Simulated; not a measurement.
A set of 12 reactions (hydrolysis), with CCSD(T)/CBS values in kJ/mol:

| reaction | ΔE |
| --- | --- |
| `C[O][Hf]([NH2])([OH])[O][SiH3]` + H₂O → `C[O][Hf]([NH2])([OH])[OH]` + `O[SiH3]` | 37.1 |
| `C[S][Au]` + H₂O → `[OH][Au]` + CH₃SH | 155.8 |
| `[SiH3][SiH2][SiH]1[CH2][AlH]1` + H₂O → `O[SiH]1[CH2][AlH]1` + `[SiH3][SiH3]` | -56.2 |
| `[SiH3]/C=C\CCl` + H₂O → `O/C=C/[SiH3]` + `CCl` | 21.0 |
| `CBCBr` + H₂O → `OBCBr` + CH₄ | -131.5 |
| `N[SiH2][NH][GeH2][NH2]` + H₂O → `[NH2][GeH2][OH]` + `N[SiH2]N` | -2.9 |
| `[SiH3]C[AsH][SiH3]` + H₂O → `O[AsH][SiH3]` + `C[SiH3]` | 16.3 |
| `C[S][Sn][SH]` + H₂O → `[OH][Sn][SH]` + CH₃SH | 44.7 |
| `BCCN` + H₂O → `NCCO` + BH₃ | 88.5 |
| `N[Si](N)(N)O` + H₂O → `N[Si](N)(O)O` + NH₃ | -45.7 |
| `[Cl][SnH2][Cl]` + H₂O → `[OH][SnH2][Cl]` + HCl | 67.7 |
| `F[SiH](F)[SiH](Cl)Cl` + H₂O → `O[SiH](F)[SiH](Cl)Cl` + H–F | 33.0 |

Isolated molecules relaxed with PBE0-D4/def2-TZVP; ΔE leaves out vibrations. CCSD(T)/CBS adds triple-zeta CCSD(T) − MP2 to the extrapolated MP2 energy (def2 sets, frozen cores). This one scheme is used for every species. Double bonds are as drawn, so ΔE can hold a change between cis and trans. Functionals use def2-TZVPP. def2 core potentials past Kr. For As, Au, Br, Ge, Hf, Sn outer-core shells are correlated without core-valence functions, which leaves a few kJ/mol of doubt a bond. Scalar relativity is left out up to krypton. One conformer a species, not always the lowest. Close contacts that the SMILES don't draw, and that count in the energies: Br···B 2.47 Å in `CBCBr`.

**Question.** Give the mean, mean absolute and largest difference (level minus CCSD(T)/CBS, kJ/mol) for: PBE-D4, PBE0-D4, ωB97X-V, ωB97M-V, B2PLYP, PBE, HF/def2-TZVPP, MP2/def2-TZVPP, SCS-MP2/def2-TZVPP, CCSD(T)/def2-TZVPP, HF/def2-QZVPP, MP2/def2-QZVPP, SCS-MP2/def2-QZVPP, MP2/CBS(def2). (Estimate.)

**Answer.** The calculation gave: 
```tsv
level	mean	mean absolute	largest
PBE-D4	-3.1	5.8	-15.2
PBE0-D4	-1.0	4.3	-12.7
ωB97X-V	-9.1	9.2	-20.7
ωB97M-V	-7.1	7.1	-15.2
B2PLYP	-9.0	9.4	-17.4
PBE	-6.8	8.1	-21.1
HF/def2-TZVPP	-14.5	17.0	-32.2
MP2/def2-TZVPP	0.2	2.5	9.0
SCS-MP2/def2-TZVPP	-5.0	5.2	-12.4
CCSD(T)/def2-TZVPP	-3.2	3.5	-7.3
HF/def2-QZVPP	-14.5	17.4	-33.7
MP2/def2-QZVPP	2.1	2.9	12.9
SCS-MP2/def2-QZVPP	-3.3	3.6	-11.3
MP2/CBS(def2)	3.5	4.2	16.3
```

The largest T1 diagnostic in the set is 0.030, for `[OH][Au]` (customary mark 0.02).

CCSD(T)/CBS is a level of theory with its own doubt, and the functionals carry their triple-zeta basis error, so these figures describe this set and don't rank the functionals.

Wall-clock times of runs on species here (2 to 16 atoms): PBE-D4/def2-TZVPP single point (36 runs), 0.2 to 7.5 s each on 2 to 4 threads, plus one NVIDIA H100 GPU for 3 of the runs; wB97X-V/def2-TZVPP single point (36 runs), 0.4 to 18 s each on 2 to 4 threads, plus one NVIDIA H100 GPU for 3 of the runs; CCSD(T)/def2-TZVPP single point (36 runs), 0.25 s to 10 min each on 2 to 4 threads, plus one NVIDIA H100 GPU for 6 of the runs; PBE0-D4/def2-TZVP vibrational analysis (30 runs), 0.8 s to 4.9 min each on 2 to 4 threads, plus one NVIDIA H100 GPU for 2 of the runs. They ran on various AMD EPYC, Arm Neoverse and Intel Xeon processors (where recorded). Some hosts and some GPUs were shared with other jobs. The program was a development build.
